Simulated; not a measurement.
The rutherfordium ion Rf3+, 101 electrons, occupied as [Rn] 5f14 6d1 (not the ground configuration). Calculated with a radial shooting solver on a logarithmic mesh with Libxc functionals: scalar-relativistic Kohn-Sham, r2SCAN, spin-polarised, spherical densities, finite nucleus; open shells are filled with parallel spins first (spin-orbit coupling, left out, can overturn this in heavy ions); meta-GGA in the generalised Kohn-Sham scheme; Fermi nuclear charge, rms radius 5.95 fm (estimated from 0.836 A^(1/3) + 0.57 fm).

Local quantities along the radius. ELF = 1/(1 + alpha^2) is the electron localisation function; alpha = (tau - tau_W)/tau_unif compares the Pauli kinetic energy density with that of the uniform gas (summed over spins). tau is taken from the large components.

```
   r/bohr * ELF (the largest magnitude, 1, reaches the edge; | marks zero)
  0.00056 |                                                      *
 0.000759 |                                                      *
 0.001029 |                                                      *
 0.001394 |                                                      *
 0.001889 |                                                      *
 0.002561 |                                                      *
  0.00347 |                                                      *
 0.004703 |                                                     *
 0.006425 |                                                   *
 0.008708 |                                           *
   0.0118 |                          *
  0.01599 |                 *
  0.02168 |                          *
  0.02938 |                                       *
  0.03982 |                                      *
  0.05396 |                      *
  0.07313 |                      *
  0.09911 |                                     *
   0.1343 |                            *
    0.182 |                   *
   0.2467 |                                     *
   0.3344 |                            *
   0.4532 |                 *
   0.6142 |                                  *
    0.839 |                           *
    1.137 |                          *
    1.541 |                            *
    2.089 |               *
    2.831 |  *
    3.836 *
    5.199 *
    7.046 *
```

On this mesh the ELF has minima near r = 0.016, 0.063, 0.16, 0.39, 0.98 bohr, which separate the shells, and maxima near 0.034 (0.75), 0.099 (0.69), 0.25 (0.69), 0.61 (0.64), 1.3 (0.52).

The run behind this needed 0.31 s of wall time on one thread of Arm Neoverse V2. The host was shared with other jobs.
